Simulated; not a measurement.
Species: neutral roentgenium. Configuration: [Rn] 5f14 6d10 7s1 (a chosen configuration; the ground configuration is not known).

Calculated with a radial shooting solver on a logarithmic mesh with Libxc functionals: scalar-relativistic Kohn-Sham, XLYP, spin-polarised, spherical densities, finite nucleus; open shells are filled with parallel spins first (spin-orbit coupling, left out, can overturn this in heavy ions); Fermi nuclear charge, rms radius 6.05 fm (estimated from 0.836 A^(1/3) + 0.57 fm).

Energy parts (eV):
total: -1245866.00
kinetic: 1635760.00
electron-nucleus: -3308774.92
Hartree: 445500.51
exchange-correlation: -18351.60

Orbitals (lengths in bohr, moments of r in powers of bohr; <r^-3> diverges for s and p1/2):
orbital  occ.  eigenvalue (eV)      <r^2>  <r^-3>       <r>
1s up       1        -187503.5  0.0001452       -  0.009981
1s down     1        -187503.5  0.0001452       -  0.009981
2s up       1        -37992.28   0.002113       -   0.04190
2s down     1        -37992.27   0.002113       -   0.04190
2p up       3        -28736.02   0.002181  111200   0.04205
2p down     3        -28736.01   0.002181  111200   0.04205
3s up       1        -10148.97    0.01374       -    0.1093
3s down     1        -10148.96    0.01374       -    0.1093
3p up       3        -7676.166    0.01639   29140    0.1187
3p down     3        -7676.158    0.01639   29140    0.1187
3d up       5        -6143.752    0.01399    2592    0.1095
3d down     5        -6143.745    0.01399    2592    0.1095
4s up       1        -2876.130    0.06143       -    0.2332
4s down     1        -2876.120    0.06143       -    0.2332
4p up       3        -2075.756    0.07744    8423    0.2612
4p down     3        -2075.744    0.07744    8423    0.2612
4d up       5        -1492.612    0.08356   705.6    0.2697
4d down     5        -1492.599    0.08356   705.7    0.2697
4f up       7        -946.9746    0.07577   165.5    0.2564
4f down     7        -946.9625    0.07576   165.5    0.2564
5s up       1        -732.8014     0.2379       -    0.4613
5s down     1        -732.7867     0.2379       -    0.4613
5p up       3        -467.2972     0.3188    2386    0.5331
5p down     3        -467.2796     0.3188    2386    0.5331
5d up       5        -256.1779     0.4113   175.6    0.6027
5d down     5        -256.1524     0.4112   175.7    0.6026
6s up       1        -125.8011      1.007       -    0.9507
6s down     1        -125.7675      1.007       -    0.9506
5f up       7         -62.9758     0.6215   29.28    0.7301
5f down     7         -62.9437     0.6212   29.28    0.7300
6p up       3         -56.0630      1.613   457.0     1.199
6p down     3         -55.9852      1.608   458.2     1.197
7s up       1          -8.5119      7.611       -     2.583
7s down     0          -8.0152      7.759       -     2.604
6d up       5          -6.4198      4.167   16.57     1.872
6d down     5          -6.0890      4.143   16.84     1.864

The highest occupied level is 6d down at -6.089 eV. The configuration is held as typed, so some empty levels lie below it. Spin moment in Bohr magnetons: 1. The density falls to 0.001 e/bohr^3 at r = 4.38 bohr. The spin density at the nucleus is 1416 e/bohr^3 (1s 4, 2s 1, 3s 0, 4s -0, 5s 1, 6s 1, 7s 1409). Summed over all electrons, <r^2> = 78.80 bohr^2, which gives a Langevin (diamagnetic) susceptibility term of -62.4 x 10^-6 cm^3/mol. The electron density at the nucleus is 3.699e+07 e/bohr^3 (large components only).

The calculation behind this took 0.37 s (wall time) on one thread (processor not recorded).
